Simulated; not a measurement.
H₅Si₂, charge +1, singlet, geometry from GFN2-xTB (a state made from the parent by changing its charge); the program with CCSD/STO-3G.

A correct input:

Here is a job for the program.
Input:
```yaml
crystal:
  periodic: [false, false, false]
  atoms:
    - {symbol: Si, position_ang: [1.20131060, -0.11544258, 0.00821553]}
    - {symbol: Si, position_ang: [-1.17143980, 0.11139830, -0.00823575]}
    - {symbol: H, position_ang: [2.21447834, 0.94473176, -0.05517017]}
    - {symbol: H, position_ang: [2.01320866, -1.33658143, 0.08765646]}
    - {symbol: H, position_ang: [-1.60817165, -0.39057176, 1.29783163]}
    - {symbol: H, position_ang: [-1.41311484, 1.54689571, -0.19378353]}
    - {symbol: H, position_ang: [-1.62459183, -0.70785428, -1.13625118]}
basis:
  gaussian:
    orbitals: STO-3G
total_charge: 1
magnetization: {spin_polarized: false}
correlation: {method: ccsd}
```

It converges to -574.01093 Eh.

Edit:
```diff
 total_charge: 1
-magnetization: {spin_polarized: false}
+magnetization: {spin_polarized: true, initial_magnetization: 2}
 correlation: {method: ccsd}
```

Task: What does the program do after this edit?

Result: 2 unpaired electrons were typed, another state of the same parity. The run ends without an error, but with the wrong result: -573.84925 Eh against -574.01093 Eh for the correct input (101.5 kcal/mol). Signs: <S^2> 2.01 in place of 0.00.

Edit:
```diff
 magnetization: {spin_polarized: false}
-correlation: {method: ccsd}
+correlation: {method: ccsd, frozen_orbitals: {"Si": 0}}
```

Task: Predict the outcome of the edited job.

Result: frozen_orbitals names only one element. The program stops before any SCF cycle: `Error: "frozen_orbitals" has no count for H`.

Edit:
Input:
```diff
   atoms:
-    - {symbol: Si, position_ang: [1.20131060, -0.11544258, 0.00821553]}
-    - {symbol: Si, position_ang: [-1.17143980, 0.11139830, -0.00823575]}
-    - {symbol: H, position_ang: [2.21447834, 0.94473176, -0.05517017]}
-    - {symbol: H, position_ang: [2.01320866, -1.33658143, 0.08765646]}
-    - {symbol: H, position_ang: [-1.60817165, -0.39057176, 1.29783163]}
-    - {symbol: H, position_ang: [-1.41311484, 1.54689571, -0.19378353]}
-    - {symbol: H, position_ang: [-1.62459183, -0.70785428, -1.13625118]}
+    - {symbol: Si, position_ang: [2.27014802, -0.21815486, 0.01552510]}
+    - {symbol: Si, position_ang: [-2.21370039, 0.21051228, -0.01556331]}
+    - {symbol: H, position_ang: [4.18475757, 1.78528429, -0.10425651]}
+    - {symbol: H, position_ang: [3.80441300, -2.52577285, 0.16564670]}
+    - {symbol: H, position_ang: [-3.03900398, -0.73807366, 2.45254634]}
+    - {symbol: H, position_ang: [-2.67040003, 2.92320924, -0.36619780]}
+    - {symbol: H, position_ang: [-3.07003362, -1.33765073, -2.14720354]}
 basis:
```

Task: What happens when this is run?

Result: Coordinates in bohr were typed under position_ang. The run ends without an error, but with the wrong result: -573.15541 Eh against -574.01093 Eh for the correct input (536.9 kcal/mol). Signs: at these stretched bonds the restricted Hartree–Fock reference is a saddle point, not a minimum, and the T1 diagnostic is 0.065 in place of 0.006, so the CCSD energy is doubtful even for that geometry.

Edit:
```diff
   gaussian:
-    orbitals: STO-3G
+  orbitals: STO-3G
 total_charge: 1
```

Task: What does the program do after this edit?

Result: The block under gaussian lost its indent. The program stops before any SCF cycle: `Error: YAML parse error: error: line 12 column 11: 'gaussian:' is empty; name the basis at 'orbitals', or remove the key`.
